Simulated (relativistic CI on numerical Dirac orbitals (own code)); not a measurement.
**Slater and spin-orbit integrals, Mt⁸⁷⁺**

Method of calculation: Dirac-Coulomb-Breit CI, orbitals from a KLI potential per configuration, model QED (radiative potential, 1s self-energy scaled to tabulated hydrogen-like ionisation energies), unscaled Slater integrals (own radial code, finite nucleus).

Slater integrals F^k, G^k are unscaled and averaged over j, outside the closed core [Ne]; ζ comes from projecting the Hamiltonian with its Breit term on Σ l·s of the shell.

- 3s²3p⁶3d⁴: F^2(3d,3d) = 972530, F^4(3d,3d) = 628140, ζ(3d) = 1.4374e+06 cm⁻¹; <r>(3d) = 0.1049, <r^2>(3d) = 0.01274 (bohr units).
- 3s²3p⁵3d⁵: ζ(3p) = 1.3089e+07, F^2(3d,3d) = 971950, F^4(3d,3d) = 627740, F^2(3p,3d) = 851190, G^1(3p,3d) = 907870, G^3(3p,3d) = 601950, ζ(3d) = 1.4314e+06 cm⁻¹; <r>(3p) = 0.1132, <r^2>(3p) = 0.01507, <r>(3d) = 0.1049, <r^2>(3d) = 0.01275 (bohr units).
- 3s²3p⁴3d⁶: F^2(3p,3p) = 829270, ζ(3p) = 1.309e+07, F^2(3d,3d) = 971350, F^4(3d,3d) = 627330, F^2(3p,3d) = 850950, G^1(3p,3d) = 907980, G^3(3p,3d) = 601910, ζ(3d) = 1.4254e+06 cm⁻¹; <r>(3p) = 0.1132, <r^2>(3p) = 0.01508, <r>(3d) = 0.105, <r^2>(3d) = 0.01277 (bohr units).

Problem. Give the Racah parameters of the d shell in 3s²3p⁶3d⁴.

Solution. B = F²/49 − 5F⁴/441 = 12726 cm⁻¹ and C = 35F⁴/441 = 49852 cm⁻¹.

Averages of the first 10 configurations, taken without configuration mixing, which lowers the lowest level and can move excited configurations by several eV; other configurations of the list can lie among them:

| Configuration | Parity | States | Average energy above the lowest level (eV) |
| --- | --- | --- | --- |
| 3s²3p⁶3d⁴ | even | 210 | 1081.6 |
| 3s²3p⁵3d⁵ | odd | 1512 | 2689.5 |
| 3s²3p⁴3d⁶ | even | 3150 | 4311.4 |
| 3s3p⁶3d⁵ | even | 504 | 4742.4 |
| 3p⁶3d⁶ | even | 210 | 8422.6 |
| 3s3p⁵3d⁶ | odd | 2520 | 6347.5 |
| 3s²3p⁶3d³4s | even | 240 | 5514.6 |
| 3s²3p⁶3d³4p | odd | 720 | 6306.1 |
| 3s²3p⁶3d³4d | even | 1200 | 6943.8 |
| 3s²3p⁵3d⁴4s | odd | 2520 | 7108.4 |

Timing: the run behind this needed 3 s of wall time on one thread (processor not recorded).
